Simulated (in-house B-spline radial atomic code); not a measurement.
Inner levels of livermorium as electrons are removed. A shift is the extra binding of the orbital against the neutral atom ([Rn] 5f14 6d10 7s2 7p4). Computed with a radial B-spline atomic code at the basis-set limit: non-relativistic Hartree-Fock, average of the configuration, point nuclei.

For ions that NIST doesn't list, the configuration is carried over from the isoelectronic series.

This level leaves out relativity, spin-orbit splitting included, which matters for heavy ions.

| ion | configuration | shift of 3s (eV) | shift of 2s (eV) | shift of 1s (eV) | radius of 3s (bohr) | radius of 2s (bohr) | radius of 1s (bohr) | Σ<r²> (bohr²) | change of density at nucleus (bohr⁻³) |
| --- | --- | --- | --- | --- | --- | --- | --- | --- | --- |
| Lv82+ | [Ar] 3d10 4s2 4p4 | 5412.71 | 5768.04 | 5858.88 | 0.1289 | 0.053885 | 0.013015 | 0.67687 | 1498.56 |
| Lv83+ | [Ar] 3d10 4s2 4p3 | ? | ? | ? | ? | ? | ? | ? | ? |
| Lv84+ | [Ar] 3d10 4s2 4p2 | 5653.15 | 6042.23 | 6161.17 | 0.12869 | 0.053864 | 0.013014 | 0.54509 | 1863.33 |
| Lv85+ | [Ar] 3d10 4s2 4p1 | 5774.23 | 6180.49 | 6313.78 | 0.12858 | 0.053854 | 0.013014 | 0.48031 | 2048.25 |
| Lv86+ | [Ar] 3d10 4s2 | 5895.87 | 6319.53 | 6467.35 | 0.12848 | 0.053844 | 0.013014 | 0.41624 | 2234.84 |
| Lv87+ | [Ar] 3d10 4s1 | 6012.3 | 6452.72 | 6613.95 | 0.12848 | 0.053841 | 0.013014 | 0.35022 | -3032.84 |
| Lv88+ | [Ar] 3d10 | 6129.22 | 6586.58 | 6761.4 | 0.12841 | 0.053836 | 0.013013 | 0.28487 | -8371.46 |
| Lv89+ | [Ar] 3d9 | ? | ? | ? | ? | ? | ? | ? | ? |
| Lv90+ | [Ar] 3d8 | 6518.89 | 7124.6 | 7338.39 | 0.12762 | 0.053768 | 0.013013 | 0.25631 | -7657.93 |
| Lv91+ | [Ar] 3d7 | 6715.32 | 7396.33 | 7630.33 | 0.12723 | 0.053733 | 0.013013 | 0.2424 | -7295.41 |
| Lv92+ | [Ar] 3d6 | 6912.81 | 7669.88 | 7924.55 | 0.12684 | 0.053697 | 0.013013 | 0.22873 | -6929.08 |
| Lv93+ | [Ar] 3d5 | 7111.36 | 7945.24 | 8221.06 | 0.12646 | 0.053662 | 0.013013 | 0.21528 | -6558.94 |
| Lv94+ | [Ar] 3d4 | 7310.96 | 8222.4 | 8519.86 | 0.12607 | 0.053625 | 0.013013 | 0.20207 | -6184.96 |
| Lv95+ | [Ar] 3d3 | 7511.62 | 8501.35 | 8820.95 | 0.12569 | 0.053588 | 0.013013 | 0.18907 | -5807.12 |
| Lv96+ | [Ar] 3d2 | 7713.34 | 8782.1 | 9124.33 | 0.1253 | 0.053551 | 0.013013 | 0.1763 | -5425.47 |
| Lv97+ | [Ar] 3d1 | 7916.1 | 9064.64 | 9429.99 | 0.12492 | 0.053514 | 0.013013 | 0.16373 | -5039.97 |
| Lv98+ | [Ne] 3s2 3p6 | 8119.92 | 9348.95 | 9737.94 | 0.12455 | 0.053475 | 0.013013 | 0.15138 | -4650.63 |
| Lv99+ | [Ne] 3s2 3p5 | 8298.97 | 9604.51 | 10040.1 | 0.12427 | 0.053439 | 0.013012 | 0.13501 | -4243.01 |
| Lv100+ | [Ne] 3s2 3p4 | 8478.73 | 9861.26 | 10344 | 0.12399 | 0.053402 | 0.013011 | 0.11883 | -3832.21 |
| Lv101+ | [Ne] 3s2 3p3 | 8659.21 | 10119.2 | 10649.6 | 0.12372 | 0.053365 | 0.01301 | 0.10282 | -3418.21 |
| Lv102+ | [Ne] 3s2 3p2 | 8840.4 | 10378.4 | 10957 | 0.12344 | 0.053328 | 0.013009 | 0.086996 | -3000.99 |
| Lv103+ | [Ne] 3s2 3p1 | ? | ? | ? | ? | ? | ? | ? | ? |
| Lv104+ | [Ne] 3s2 | 9204.93 | 10900.3 | 11576.9 | 0.1229 | 0.053253 | 0.013007 | 0.055862 | -2156.92 |

Question: Fill in the row of Lv83+.

Answer: shift of 3s (eV): 5532.64; shift of 2s (eV): 5904.75; shift of 1s (eV): 6009.54; radius of 3s (bohr): 0.12879; radius of 2s (bohr): 0.053875; radius of 1s (bohr): 0.013015; Σ<r²> (bohr²): 0.61061; change of density at nucleus (bohr⁻³): 1680.1.

Question: Fill in the row of Lv89+.

Answer: shift of 3s (eV): 6323.53; shift of 2s (eV): 6854.68; shift of 1s (eV): 7048.75; radius of 3s (bohr): 0.12802; radius of 2s (bohr): 0.053802; radius of 1s (bohr): 0.013013; Σ<r²> (bohr²): 0.27047; change of density at nucleus (bohr⁻³): -8016.6.

Question: Fill in the row of Lv103+.

Answer: shift of 3s (eV): 9022.31; shift of 2s (eV): 10638.7; shift of 1s (eV): 11266; radius of 3s (bohr): 0.12317; radius of 2s (bohr): 0.053291; radius of 1s (bohr): 0.013008; Σ<r²> (bohr²): 0.071343; change of density at nucleus (bohr⁻³): -2580.55.

Cost: 24 timed runs behind this needed 0.02 to 0.14 s of wall time each (median 0.05 s), on one thread (processor not recorded).
